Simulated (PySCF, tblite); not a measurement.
Isomers of C4H5F3N2, one GFN2-xTB conformer each. Single-point energies are computed at PBE0/pcSseg-1 (PySCF, gas phase, no added dispersion term), electronic only.

```tsv
SMILES	GFN2-xTB relative energy (kcal/mol)
C=N/N=C(/C)C(F)(F)F	15.0
FC(F)(F)C1=NNCC1	0.0
C=C/C(=N\N)C(F)(F)F	28.4
```

Conformers: `[CH2:1]=[N:2]/[N:3]=[C:4](/[CH3:5])[C:6]([F:7])([F:8])[F:9]` with C1–N2–N3–C4 106°; `[CH2:1]=[CH:2]/[C:3](=[N:4]\[NH2:5])[C:6]([F:7])([F:8])[F:9]` with C1–C2–C3–N4 178°, C3–N4–N5–H -12° and -169°.

Question: What does PBE0/pcSseg-1 give for the same structures?

Answer: 
```json
{"SMILES": "FC(F)(F)C1=NNCC1", "PBE0/pcSseg-1 E (Eh)": "-563.80028", "PBE0/pcSseg-1 (kcal/mol)": "0.0", "GFN2-xTB (kcal/mol)": "0.0", "point group": "near Cs"}
{"SMILES": "C=C/C(=N\\N)C(F)(F)F", "PBE0/pcSseg-1 E (Eh)": "-563.77215", "PBE0/pcSseg-1 (kcal/mol)": "17.7", "GFN2-xTB (kcal/mol)": "28.4", "point group": "near Cs"}
{"SMILES": "C=N/N=C(/C)C(F)(F)F", "PBE0/pcSseg-1 E (Eh)": "-563.76369", "PBE0/pcSseg-1 (kcal/mol)": "23.0", "GFN2-xTB (kcal/mol)": "15.0", "point group": "C1"}
```

Both levels put the same isomer lowest; measured from each level's own lowest isomer, the values differ by up to 10.7 kcal/mol (C=C/C(=N\N)C(F)(F)F: 28.4 against 17.7). As drawn, the lowest has an N–H bond, which the highest lacks.

Question: Which frontier levels, dipoles and rotational constants go with these structures?

Answer: 
```csv
SMILES,"HOMO (eV, PBE0/pcSseg-1)",LUMO (eV),dipole (D),"A, B, C (MHz)"
FC(F)(F)C1=NNCC1,-6.62,-0.45,4.54,"3340, 1150, 1018"
C=C/C(=N\N)C(F)(F)F,-6.78,-1.38,4.61,"2069, 1523, 1035"
C=N/N=C(/C)C(F)(F)F,-7.34,-0.95,1.63,"2465, 1305, 1030"
```

Question: What happens when harmonic zero-point energies from GFN2-xTB frequencies are added?

Answer: 
```
             SMILES  ZPE (kcal/mol)  electronic (kcal/mol)  with ZPE (kcal/mol)
   FC(F)(F)C1=NNCC1            59.3                    0.0                  0.0
C=C/C(=N\N)C(F)(F)F            57.1                   17.7                 15.4
C=N/N=C(/C)C(F)(F)F            56.9                   23.0                 20.6
```

The zero-point energies span 2.4 kcal/mol. The order is unchanged.

Wall times with 14 atoms in the input, where recorded: PBE0/pcSseg-1 NMR shielding in PySCF (3 runs), 24 to 28 s each. They ran on one thread of Arm Neoverse V1 (where recorded). Some hosts were shared, so the times are rough.
